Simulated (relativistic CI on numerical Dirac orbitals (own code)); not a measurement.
Computed by Dirac-Coulomb-Breit CI, KLI orbitals optimised for each configuration, model QED (radiative potential, 1s self-energy scaled to tabulated hydrogen-like ionisation energies), unscaled Slater integrals (own radial code, finite nucleus).

Configurations in the expansion (outside the closed core [Ar] 3d10): 4s2 4p6 4d4, 4s2 4p6 4d3 4f, 4s2 4p5 4d5, 4s2 4p5 4d4 4f, 4s 4p6 4d5, 4s 4p6 4d4 4f, 4s2 4p6 4d3 5s, 4s2 4p6 4d2 4f 5s, 4s2 4p6 4d3 5p, 4s2 4p6 4d3 5d, 4s2 4p5 4d4 5s, 4p6 4d5 4f, 4s2 4p6 4d3 5f, 4s 4p6 4d3 4f 5s, 4s2 4p6 4d2 5s 5p, 4s2 4p6 4d3 6s, 4s2 4p6 4d3 6p, 4p6 4d5 5p, 4p6 4d6, 4p5 4d7, 4p5 4d6 4f, 4s2 4p6 4d2 5s2, 4s2 4p6 4d 4f 5s2, 4s2 4p5 4d2 4f 5s2, 4s 4p6 4d2 4f 5s2. Double excitations out of closed p, d and f shells are left out; levels of such configurations are missing from the list, as are those of other unlisted configurations, and high levels can miss mixing partners. These lack a partner that the ground configuration has and come out too high: 4s2 4p5 4d4 5s.

At this charge energies of transitions that change n are usually good to better than 1 %, and those within a shell (Δn = 0) to a few per cent.

Outline of the computed level scheme of Th LI. Lowest level of each configuration: 4s2 4p6 4d4 3P_0 at 0.000 eV; 4s2 4p5 4d5 5D°_4 at 274.589 eV; 4s2 4p6 4d3 4f 3H°_4 at 312.929 eV.

Some strong electric-dipole decays among the lowest 45 levels: 4s2 4p5 4d5 3D°_1 → 4s2 4p6 4d4 3P_0 (3.1e+11 s⁻¹); 4s2 4p5 4d5 3D°_1 → 4s2 4p6 4d4 5D_2 (1.5e+10 s⁻¹); 4s2 4p5 4d5 5P°_2 → 4s2 4p6 4d4 5D_1 (1.4e+10 s⁻¹); 4s2 4p5 4d5 5P°_3 → 4s2 4p6 4d4 5D_2 (9.3e+09 s⁻¹); 4s2 4p5 4d5 3P°_2 → 4s2 4p6 4d4 3F_3 (8.8e+09 s⁻¹); 4s2 4p5 4d5 5D°_4 → 4s2 4p6 4d4 3F_4 (8.3e+09 s⁻¹); 4s2 4p5 4d5 3D°_3 → 4s2 4p6 4d4 5D_2 (5.1e+09 s⁻¹); 4s2 4p5 4d5 3D°_3 → 4s2 4p6 4d4 3F_4 (4.5e+09 s⁻¹).

LS names give the leading component of a level, which can be under half, so a name can repeat, a term be missing and a line seem to break the LS rules.

The calculation behind this took 13 s (wall time) on one thread of Intel Xeon Platinum 8375C (Ice Lake). The host was shared, so the time is rough.
